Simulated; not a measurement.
The nuclear charge of the seaborgium ion Sg2+ is varied continuously with 104 electrons held in [Rn] 5f14 6d3 7s1. Method: non-relativistic Kohn-Sham, LDA (Slater exchange, Perdew-Wang correlation), spin-polarised, spherical densities, point nucleus; open shells are filled with parallel spins first (spin-orbit coupling, left out, can overturn this in heavy ions); relativity is left out, which matters for an element this heavy; computed with a radial shooting solver on a logarithmic mesh with Libxc functionals. By the Hellmann-Feynman theorem dE/dZ = E(electron-nucleus)/Z, the electronic potential at the nucleus.

[
 {"Z": "105", "E (hartree)": "-35118.6446", "E(electron-nucleus)/Z (hartree)": "-793.476", "HOMO": "7s", "e(HOMO) (eV)": "-10.290", "<r> HOMO (bohr)": "3.539"},
 {"Z": "105.25", "E (hartree)": "-35317.3221", "E(electron-nucleus)/Z (hartree)": "-795.944", "HOMO": "7s", "e(HOMO) (eV)": "-12.132", "<r> HOMO (bohr)": "3.429"},
 {"Z": "105.5", "E (hartree)": "-35516.6162", "E(electron-nucleus)/Z (hartree)": "-798.409", "HOMO": "7s", "e(HOMO) (eV)": "-14.055", "<r> HOMO (bohr)": "3.329"},
 {"Z": "105.75", "E (hartree)": "-35716.5262", "E(electron-nucleus)/Z (hartree)": "-800.871", "HOMO": "7s", "e(HOMO) (eV)": "-16.057", "<r> HOMO (bohr)": "3.239"},
 {"Z": "106", "E (hartree)": "-35917.0515", "E(electron-nucleus)/Z (hartree)": "-803.331", "HOMO": "7s", "e(HOMO) (eV)": "-18.134", "<r> HOMO (bohr)": "3.155"},
 {"Z": "106.25", "E (hartree)": "-36118.1916", "E(electron-nucleus)/Z (hartree)": "-805.789", "HOMO": "7s", "e(HOMO) (eV)": "-20.281", "<r> HOMO (bohr)": "3.079"},
 {"Z": "106.5", "E (hartree)": "-36319.9460", "E(electron-nucleus)/Z (hartree)": "-808.245", "HOMO": "7s", "e(HOMO) (eV)": "-22.497", "<r> HOMO (bohr)": "3.008"},
 {"Z": "106.75", "E (hartree)": "-36522.3141", "E(electron-nucleus)/Z (hartree)": "-810.700", "HOMO": "7s", "e(HOMO) (eV)": "-24.779", "<r> HOMO (bohr)": "2.942"},
 {"Z": "107", "E (hartree)": "-36725.2957", "E(electron-nucleus)/Z (hartree)": "-813.152", "HOMO": "7s", "e(HOMO) (eV)": "-27.125", "<r> HOMO (bohr)": "2.880"}
]

The central difference of E at Z = 106 is -803.331 hartree, to compare with the third column; the second derivative is -9.84 hartree.

Cost: 9 timed runs behind this took 0.25 to 0.27 s of wall time each (median 0.26 s), on one thread (processor not recorded).
